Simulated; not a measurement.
The einsteinium ion Es+, configuration [Rn] 5f11 6d1 (not the ground configuration). All-electron calculation, scalar-relativistic Kohn-Sham, RPBE, spin-polarised, spherical densities, finite nucleus; open shells are filled with parallel spins first (spin-orbit coupling, left out, can overturn this in heavy ions); Fermi nuclear charge, rms radius 5.85 fm (estimated from 0.836 A^(1/3) + 0.57 fm). Program: a radial shooting solver on a logarithmic mesh with Libxc functionals.

Normalised radial functions P(r) = r R(r), r in bohr:

```
   r/bohr * 6p up, o 7s down, + 6d up (the largest magnitude, 0.92, reaches the edge; | marks zero, & curves that meet)
 0.001131                             &o
 0.001328                             &o
 0.001546                             &o
 0.001814                             &o
 0.002129                             &o
 0.002498                             &o
 0.002931                             &o
  0.00344                             +&
 0.004037                             +&
 0.004737                             +&
 0.005559                             +&
 0.006524                             +&
 0.007656                             +o*
 0.008984                             +o*
  0.01046                             +o *
  0.01227                             &  *
   0.0144                             &   *
   0.0169                            o+   *
  0.01984                            o+    *
  0.02328                           o |+   *
  0.02732                           o |+   *
  0.03206                           o |+   *
  0.03762                           o | + *
  0.04415                            o| +*
   0.0518                             o* +
  0.06079                           * |o +
  0.07134                         *   | o+
  0.08305                       *     | o+
  0.09746                      *      |  &
   0.1144                       *     | &
   0.1342                          *  +o
   0.1575                            &|*
   0.1848                          &  |     *
   0.2169                         &   |        *
   0.2545                        + o  |        *
   0.2987                          + o|     *
   0.3505                            +* o
   0.4114                     *       | +  o
   0.4827                *            |    &
   0.5665               *             |  o   +
   0.6595                    *        o      +
   0.7739                         o   *   +
   0.9082                      o      |+         *
    1.066                     o   +   |                   *
    1.251                    +  o     |                         *
    1.468                +          o |                          *
    1.722             +               |   o                   *
    2.021            +                |         o         *
    2.372            +                |             &
    2.784            +                |        *       o
    3.267              +              |    *            o
    3.833                +            | *             o
    4.463                   +         |*           o
    5.237                     +       *         o
    6.146                        +    *     o
    7.212                          +  *  o
    8.463                           + *o
    9.932                            +*o
    11.65                             &
```

6p up: eigenvalue -30.895 eV, 4 radial nodes at r = 0.0539, 0.153, 0.348, 0.774 bohr, <r> = 1.63 bohr, 90 % of the charge inside 2.37 bohr. 7s down (empty): eigenvalue -8.536 eV, 6 radial nodes at r = 0.0134, 0.0561, 0.144, 0.314, 0.658, 1.53 bohr, <r> = 3.61 bohr, 90 % of the charge inside 5.22 bohr. 6d up: eigenvalue -6.022 eV, 3 radial nodes at r = 0.140, 0.368, 0.926 bohr, <r> = 3.12 bohr, 90 % of the charge inside 5.03 bohr.

Cost: the calculation behind this took 0.38 s of wall time on one thread of Arm Neoverse V2. The host was shared with other jobs.
